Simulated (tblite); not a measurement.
Compound: C6H7Cl3.
Atom-mapped SMILES: `[Cl:1][C:2]([Cl:3])([Cl:4])[C@@H:5]1[CH2:6][C@H:7]2[CH2:8][C@@H:9]12` (hydrogens: H10 on C5; H11, H12 on C6; H13 on C7; H14, H15 on C8; H16 on C9)

Level: GFN2-xTB in tblite, geometry and Hessian alike; calculated harmonic values, unscaled, isolated species. The method is semi-empirical: single wavenumbers can be off by several per cent or more.

Harmonic wavenumbers (cm⁻¹): 69.7, 104.3, 131.6, 199.8, 227.8, 248.5, 273.3, 346.3, 389.2, 414.5, 567.5, 684.3, 689.1, 741.2, 845.7, 869.1, 914.2, 937.1, 960.2, 1001.3, 1006.8, 1040.2, 1068.1, 1074.8, 1088.3, 1117.0, 1133.7, 1187.4, 1195.6, 1231.2, 1249.9, 1286.0, 1368.0, 1460.6, 1473.8, 2943.9, 3001.2, 3033.4, 3077.8, 3100.8, 3106.8, 3118.2.

A = 1483, B = 784.1, C = 733.6 MHz; mass 183.961 u (most abundant isotopes); point group C1, symmetry number 1.

**Question.** What is the zero-point energy?

**Answer.** ½Σν̃ = 24989 cm⁻¹ = 71.45 kcal/mol.

**Question.** What is S at 298.15 K and 1 bar for an ideal gas of classical rigid rotors and harmonic oscillators?

**Answer.** Translation 41.56, rotation 30.31, vibration 23.82: S = 95.7 cal/(mol K).

**Question.** And Cp and H(298.15 K) − H(0)?

**Answer.** Cp = 35.19 cal/(mol K), of which vibrations give 27.24 (their classical limit is 42 R = 83.5); H(298.15 K) − H(0) = 6.33 kcal/mol without the zero-point energy, 3.96 from vibrations.

**Question.** What must be added to the electronic energy to get the Gibbs energy at 298.15 K and 1 bar?

**Answer.** ZPE + [H(298.15 K) − H(0)] − T·S = 71.45 + 6.33 − 28.53 = 49.25 kcal/mol.

**Question.** Blend soft modes into free rotors: weight 1/[1 + (100 cm⁻¹/ν̃)⁴] for the oscillator and the rest for a rotor with moment μB/(μ + B), μ = h/(8π²ν), B = 10⁻⁴⁴ kg m². What vibrational entropy results?

**Answer.** 22.74 cal/(mol K) in place of 23.82, which changes −T·S at 298.15 K by +0.32 kcal/mol.

Hindered rotation and anharmonicity are outside this model. The structure is chiral; the term R ln 2 for an equal mix with its mirror image is left out.

Hardware: one thread, Arm Neoverse N1 (aarch64), no GPU, shared host with 64 logical CPUs at a one-minute load of 61. Cost: 1.3 s of wall time. This covers the Hessian and the dipole derivatives.
